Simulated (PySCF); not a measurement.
A database entry of computed molecular properties. Lists by class give the value and the number of equivalent atoms.

```json
{
 "formula": "C2H10B4Si",
 "charge": 0,
 "multiplicity": 1,
 "geometry_level": "PBE0-D3(BJ)/def2-SVP",
 "atoms_angstrom": [
  ["C", -0.41, -1.132, -0.654],
  ["B", -0.666, 0.08, 0.245],
  ["B", 1.472, 0.273, -1.495],
  ["B", 0.638, 1.204, -0.226],
  ["B", 1.02, -0.464, 0.066],
  ["C", 0.688, -1.034, -1.547],
  ["H", -0.829, -2.118, -0.432],
  ["Si", -1.836, 0.18, 1.874],
  ["H", -2.537, 1.501, 1.963],
  ["H", -1.061, 0.0, 3.142],
  ["H", -2.886, -0.889, 1.837],
  ["H", 2.549, 0.52, -1.959],
  ["H", 0.986, 2.207, 0.326],
  ["H", 1.729, -0.969, 0.887],
  ["H", 1.1, -1.946, -1.988],
  ["H", -0.698, 1.226, -0.416],
  ["H", 0.713, 1.361, -1.561]
 ],
 "electronic_structure_code": "PySCF",
 "results": {
  "PBE0-D3(BJ)/def2-SVP geometry optimisation, gas phase": {
   "point_group": "C1",
   "rotational_constants_GHz": [5.368, 1.433, 1.25]
  },
  "wB97X-D/def2-SVPD ground state, ΔSCF and vertical TDDFT (core frozen in the response)": {
   "dipole_D": 1.65,
   "homo_eV": -9.54,
   "lumo_eV": 1.03,
   "S1_eV": 6.09,
   "strongest_line_of_10_singlets_eV": 6.41,
   "T1_tda_eV": 5.07,
   "polarisability_au": 102.6,
   "vertical_ip_eV": 9.59,
   "r2_bohr2_about_centre_of_nuclear_charge": 1004.3,
   "singlets_eV_and_f": [
    [6.09, 0.081],
    [6.41, 0.106],
    [6.86, 0.012],
    [7.31, 0.016],
    [7.51, 0.022],
    [7.64, 0.001],
    [7.87, 0.001],
    [8.02, 0.06],
    [8.1, 0.016],
    [8.14, 0.035]
   ],
   "triplets_tda_eV": [5.07, 5.62, 6.31, 6.47]
  },
  "KT2/pcSseg-1 ground state and GIAO shieldings, non-relativistic": {
   "shift_vs_computed_TMS_C_by_class_ppm": [
    [124.2, 1],
    [121.2, 1]
   ],
   "shift_vs_computed_TMS_H_by_class_ppm": [
    [6.57, 1],
    [6.53, 1],
    [4.03, 1],
    [3.93, 1],
    [3.75, 3],
    [-0.73, 1],
    [-2.08, 1],
    [-2.08, 1]
   ],
   "shielding_other_nuclei_by_class_ppm": [
    ["B", 105.7, 1],
    ["B", 106.2, 1],
    ["B", 109.1, 1],
    ["B", 159.2, 1],
    ["Si", 465.2, 1]
   ]
  },
  "delta-SCF UKS SCAN, pcX-2 on the ionised atom, pcseg-1 elsewhere, spin-free X2C; 2p3/2 from a spin–orbit splitting computed afterwards within the 2p shell": {
   "core_binding_eV": [
    ["Si2p3/2", 106.17, 1],
    ["B1s", 195.07, 1],
    ["B1s", 195.3, 1],
    ["B1s", 195.57, 1],
    ["B1s", 196.0, 1],
    ["C1s", 290.91, 1],
    ["C1s", 290.93, 1],
    ["Si1s", 1845.9, 1]
   ]
  }
 }
}
```

In wavenumbers S1 is 49100 cm⁻¹ (1 eV = 8065.54 cm⁻¹). With B = h/(8π²I), that is 505.379 GHz u Å² over I, the principal moments of inertia are 94.1, 352.7 and 404.4 u Å² (most abundant isotopes); the inertial defect Ic − Ia − Ib is -42.4 u Å² (zero for a rigid planar frame, negative otherwise). No computed singlet falls in the visible range (750 to 380 nm, 1.65 to 3.26 eV); S1 lies 2.83 eV above its blue end.

One conformer stands for the species.

Cost: 4 timed runs behind this (inputs of 17 atoms) needed 32 s to 2.3 min of wall time each, on one thread of Arm Neoverse V1. Of these: KT2/pcSseg-1 NMR shielding, 32 s; PBE0-D3(BJ)/def2-SVP geometry optimisation, 1.9 min; TDDFT wB97X-D/def2-SVPD, 2.3 min. Each time covers all that its run computed. The hosts were shared with other jobs, which can slow a run.
